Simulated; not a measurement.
The numbers below are computed, except where a source is named.
Bh XV, configuration [Rn] 5f7.

Code: a radial shooting solver on a logarithmic mesh with Libxc functionals. Model: Dirac Kohn-Sham, LB94 model potential, spin-unpolarised, spherical densities, finite nucleus; open shells fill j = l - 1/2 first; Fermi nuclear charge, rms radius 5.97 fm (estimated from 0.836 A^(1/3) + 0.57 fm).

Energy parts (eV):
kinetic: 1550325.29
electron-nucleus: -3053604.30
Hartree: 384881.11
(The LB94 potential has no energy functional, so no total or exchange-correlation energy is given.)

Orbitals (lengths in bohr, moments of r in powers of bohr; <r^-3> diverges for s and p1/2):
orbital  occ.  eigenvalue (eV)       <r^4>      <r^2>      <r>  <r^-3>
1s1/2       2        -170044.2   8.289e-08  0.0001648  0.01068       -
2s1/2       2        -34059.08  0.00001026   0.002358  0.04387       -
2p1/2       2        -33141.89   5.474e-06   0.001546  0.03445       -
2p3/2       4        -24692.41  0.00001436   0.002696  0.04698   62410
3s1/2       2        -9231.478   0.0003667    0.01546   0.1155       -
3p1/2       2        -8783.748   0.0002988    0.01358   0.1072       -
3p3/2       4        -6764.030   0.0005981    0.01954   0.1295   16580
3d3/2       4        -6052.095   0.0003639    0.01438   0.1106    2997
3d5/2       6        -5687.581   0.0004367    0.01591   0.1169    2073
4s1/2       2        -2779.117    0.006985    0.06991   0.2485       -
4p1/2       2        -2563.392    0.006789    0.06812   0.2442       -
4p3/2       4        -1999.932     0.01236    0.09254   0.2854    4732
4d3/2       4        -1658.582     0.01191    0.08859   0.2774   832.4
4d5/2       6        -1563.125     0.01382    0.09567   0.2886   556.0
4f5/2       6        -1115.573     0.01172    0.08321   0.2683   149.6
4f7/2       8        -1087.867     0.01257    0.08635   0.2736   136.7
5s1/2       2        -900.4887      0.1020     0.2712   0.4922       -
5p1/2       2        -806.2315      0.1123     0.2827   0.5014       -
5p3/2       4        -645.2915      0.2009     0.3792   0.5816    1346
5d3/2       4        -505.0965      0.2646     0.4282   0.6155   215.0
5d5/2       6        -480.9427      0.3059     0.4608   0.6388   141.3
5f5/2       6        -315.0372      0.5605     0.6015   0.7241   29.46
5f7/2       1        -309.7146      0.5981     0.6219   0.7366   26.69
6s1/2       2        -355.2546       1.399      1.016   0.9570       -
6p1/2       2        -318.8852       1.712      1.120    1.004       -
6p3/2       4        -275.5276       2.887      1.462    1.149   367.4

The highest occupied level is 6p3/2 at -275.53 eV. Summed over all electrons, <r^2> = 24.53 bohr^2, which gives a Langevin (diamagnetic) susceptibility term of -19.4 x 10^-6 cm^3/mol.

Timing: the calculation behind this took 0.16 s (wall time) on one thread (processor not recorded).
